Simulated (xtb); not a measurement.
C5H14O2Si, singlet, at a GFN2-xTB geometry, atoms displaced at random by about 0.06 Å a coordinate; GFN2-xTB in xtb.

A correct input:

xtb was given this input:
```
$ xtb mol.xyz --gfn 2 --chrg 0 --uhf 0 --opt --json

# file mol.xyz
22

Si     0.05261181    -0.94655060     0.32282792
C     -0.69914074    -2.39241307    -0.79608664
O     -1.05454244    -0.06456769     1.07278922
C     -1.88179782     1.02931897     0.24592698
C     -2.60532132     1.90154321     1.15112643
O      1.30475778    -0.39289390    -0.41515920
C      2.06967594     0.71241402    -0.33520890
C      2.60407517     1.37663185    -1.45496887
H      0.44494283    -1.69124567     1.58856394
H     -0.86016789    -1.86446304    -1.82252599
H     -1.58748619    -2.73312337    -0.33835536
H      0.11811970    -3.12482820    -0.84325655
H     -1.26278051     1.47921078    -0.56207970
H     -2.53421646     0.33115209    -0.34430240
H     -3.11021289     1.38601943     1.92722743
H     -3.19618394     2.58024557     0.56708944
H     -1.75493384     2.54649432     1.59552276
H      1.46832694     1.28812169     0.43022124
H      2.89066171     0.33059661     0.52930758
H      1.73544067     1.70009721    -2.03584783
H      3.24280100     2.05746484    -1.19531238
H      3.13206464     0.58678907    -1.98082662
```

It converges to -27.79680 Eh.

Edit:
```diff
-$ xtb mol.xyz --gfn 2 --chrg 0 --uhf 0 --opt --json
+$ xtb mol.xyz --gfn 2 --chrg 0 --uhf 0 --opt --optimise --json
```

Q: What happens when this is run?

A: An option is misspelt. The program ignores the option; the run is otherwise unchanged.

Edit:
```diff
-$ xtb mol.xyz --gfn 2 --chrg 0 --uhf 0 --opt --json
+$ xtb mol.xyz --gfn 3 --chrg 0 --uhf 0 --opt --json
```

Q: What happens when this is run?

A: --gfn 3 names no method. The program accepts it and gives the same energy as the correct input, -27.79680 Eh, so here the slip does no harm.

Edit:
```diff
-$ xtb mol.xyz --gfn 2 --chrg 0 --uhf 0 --opt --json
+$ xtb mol.xyz --gfn 2 --chrg 0 --uhf 0 --opt --iterations 3 --json
```

Q: What does the program do after this edit?

A: --iterations 3 is too few SCF cycles. The run doesn't converge: `-1- scf: Self consistent charge iterator did not converge`.
